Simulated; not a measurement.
Computed against measured: atomisation enthalpy at 298 K

8 molecules with two or more fluorines; the atomisation enthalpy at 298 K in kJ/mol, computed less measured. Shapes, held fixed at every level: PBE0-D4/def2-TZVP. Flexible molecules stand in one conformer, not always the lowest. Thermal terms are harmonic and unscaled (PBE0-D4/def2-TZVP); the spin-orbit lowering of the free atoms is taken from their spectra. Programs: an electronic-structure code. Measured values: Active Thermochemical Tables, CRC Handbook of Chemistry and Physics, NIST-JANAF tables.

Levels: A = HF/STO-3G; B = PBE0-D4/def2-TZVPP; C = CCSD(T)/def2-TZVPP; D = CCSD(T)/CBS estimate.

| molecule | from tabulated heats | A | B | C | D |
| --- | --- | --- | --- | --- | --- |
| AlClF2 (SMILES [F][Al]([F])[Cl]) | 1609 | -375 | -43 | -47 | +10 |
| SOF2 (thionyl fluoride) | 1229 | -1424 | +27 | -40 | +41 |
| B(OH)F2 | 2280 | -639 | -7 | -53 | +6 |
| CHClF2 (difluorochloromethane) | 1698 | -568 | +13 | -57 | -2 |
| SO2F2 (sulfuryl fluoride) | 1693 | -2416 | -18 | -106 | -3 |
| C2HClF2 (SMILES FC(F)=CCl) | 2247 | -696 | +72 | -45 | +27 |
| C2H4F2 (1,2-difluoroethane) | 2915 | -525 | +6 | -78 | -4 |
| Si(CH3)F3 | 3292 | -929 | -5 | -45 | +48 |

Q: Which level does best on this set, which worst, and which err to one side?

A: 
| level | kind | mean error | mean absolute error | worst case |
| --- | --- | --- | --- | --- |
| HF/STO-3G | Hartree–Fock | -946.5 | 946.5 | SO2F2 |
| PBE0-D4/def2-TZVPP | global hybrid | +5.6 | 23.9 | C2HClF2 |
| CCSD(T)/def2-TZVPP | coupled cluster or CI | -58.9 | 58.9 | SO2F2 |
| CCSD(T)/CBS estimate | coupled cluster or CI | +15.4 | 17.6 | Si(CH3)F3 |

On this set CCSD(T)/CBS estimate has the smallest mean absolute error and HF/STO-3G the largest. HF/STO-3G is too low in 8 of 8; CCSD(T)/def2-TZVPP is too low in 8 of 8. The heats of AlClF2 come from older tables and can be uncertain by 10 kJ/mol or more. The tabulated values of SOF2, B(OH)F2, SO2F2, C2HClF2, Si(CH3)F3 are in doubt (older tables, estimates, or at odds with other calculations) and kept here. Over the 3 molecules whose values aren't doubted the mean absolute errors are A 489.3; B 20.7; C 60.7; D 5.3. Where a negative error exceeds the measured value, the molecule comes out unbound. Hartree–Fock lacks correlation and underbinds. Rows in very small basis sets show the basis more than the method. Correlated wave functions converge slowly with the basis. The CBS estimate extrapolates MP2 from def2-TZVPP and def2-QZVPP and adds CCSD(T) − MP2 in the triple-zeta set, cores frozen. The set is small.

Timing: 73 of the runs behind this needed 0.02 to 71 s of wall time each (median 0.34 s), on 1 to 4 threads of various AMD EPYC, Arm Neoverse and Intel Xeon processors (where recorded). Among them: PBE0-D4/def2-TZVPP single point (8 runs), 0.75 to 1.9 s each on 2 to 4 threads; CCSD(T)/def2-TZVPP single point (8 runs), 4.7 to 39 s each on 2 to 4 threads; PBE0-D4/def2-TZVP vibrational analysis (8 runs), 12 to 71 s each on 2 to 4 threads. This isn't a like-for-like benchmark. Some hosts were shared with other jobs. The program was a development build.
